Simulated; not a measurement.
Reactions of `C[S][Mg][S]C`.

Calculated with an electronic-structure code (gas phase, PBE0-D4/def2-TZVP geometries, no zero-point term in ΔE). CBS: MP2 limit from def2 TZ/QZ plus the TZ coupled-cluster correction, frozen cores. Functionals use def2-TZVPP. B3LYP here is the variant with VWN-RPA as its local correlation; programs differ in this. def2 core potentials past Kr. For Ge, Mg, Sb, Te outer-core shells are correlated without core-valence functions, which leaves a few kJ/mol of doubt a bond. Scalar relativity is left out up to krypton. One conformer a species, not always the lowest.

| reaction | PBE0-D4 (kJ/mol) | r2SCAN-D4 (kJ/mol) | B3LYP-D4 (kJ/mol) | CCSD(T)/CBS(def2) (kJ/mol) |
| --- | --- | --- | --- | --- |
| `C[S][Mg][S]C` + `[SH][SbH2]` → `C[S][SbH2]` + `C[S][Mg][SH]` | -17 | -18 | -17 | -17 |
| `C[S][Mg][S]C` + `C[Te]C=N` → `C[Te]C(C)=N` + `C[S][Mg][SH]` | -61 | -64 | -59 | -62 |
| `C[S][Mg][S]C` + `[OH][GeH2][SH]` → `C[O][GeH2][SH]` + `C[S][Mg][SH]` | 22 | 19 | 17 | 22 |
| `C[S][Mg][S]C` + `[NH2][Al]([Cl])[Cl]` → `C[NH][Al]([Cl])[Cl]` + `C[S][Mg][SH]` | 9 | 10 | 8 | 11 |

Largest T1 diagnostic: 0.013, for `[SH][SbH2]`.

Wall times of runs on species here (5 to 12 atoms): PBE0-D4/def2-TZVPP single point (10 runs), 1.4 to 19 s each; PBE0-D4/def2-TZVP vibrational analysis (6 runs), 34 s to 2.2 min each. They ran on 2 to 4 threads of various AMD EPYC, Arm Neoverse and Intel Xeon processors (where recorded). Some hosts were shared, and the program was a development build.
